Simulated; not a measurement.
## Counterpoise correction, worked out

The pair of Cu⁺ (SMILES [Cu+], atom 1) and OCS (SMILES O=C=S, atoms 2–4), both closed shells, in one local arrangement (a lower one may exist), relaxed at PBE0-D4/def2-TZVP:

```xyz
4
angstrom
Cu -0.1237 -0.0713 -2.3822
O -0.2525 -0.1389 -0.4556
C 0.0215 0.0128 0.6813
S 0.3547 0.1974 2.1565
```

Basis: def2-TZVPPD; cores frozen in the correlated methods. The 3s and 3p shells of Cu and Zn are frozen; filled d shells are correlated.

MP2 total energies in eV:

| system | geometry | basis functions | energy |
| --- | --- | --- | --- |
| pair | pair | all | -58506.25461 |
| Cu⁺ | as in the pair | all (partner as ghosts) | -44603.20758 |
| OCS | as in the pair | all (partner as ghosts) | -13901.92470 |
| Cu⁺ | as in the pair | its own | -44603.16471 |
| OCS | as in the pair | its own | -13901.90756 |
| Cu⁺ | free (PBE0-D4 minimum) | its own | -44603.16471 |
| OCS | free (PBE0-D4 minimum) | its own | -13901.93700 |

Task: Work out the interaction energy with and without the counterpoise correction, the superposition error, and the binding energy from the relaxed fragments.

Result: Without correction: -58506.25461 − (-44603.16471) − (-13901.90756) = -1.18234 eV.
With correction (each fragment in the whole basis): -58506.25461 − (-44603.20758) − (-13901.92470) = -1.12233 eV = -25.88 kcal/mol.
The superposition error is the difference, 0.06001 eV, 5 % of the uncorrected value: each fragment borrows its partner's functions.
Deformation from the free shapes: 0.00000 eV for Cu⁺ and 0.02944 eV for OCS.
Binding energy from relaxed fragments: -1.12233 + 0.00000 + 0.02944 = -1.09289 eV = -25.20 kcal/mol (electronic, without zero-point energy; negative means bound). For comparison, the corrected interaction energy by CCSD(T) at an estimated basis limit (MP2 extrapolated from triple and quadruple zeta, plus CCSD(T) − MP2 in triple zeta) is -1.234 eV.

No T1 diagnostic of these runs exceeds 0.022.

For scale, one of the runs: CCSD(T)/def2-TZVPPD, 195 basis functions, launched by `dft run in.yaml --threads 4 --pin off --events-out ev --progress --plain --max-ram 9574MiB`. The run took 7.5 s on 4 CPU threads of an Intel Xeon 6975P-C (shared host), with 1.6 GiB of host memory at its peak.
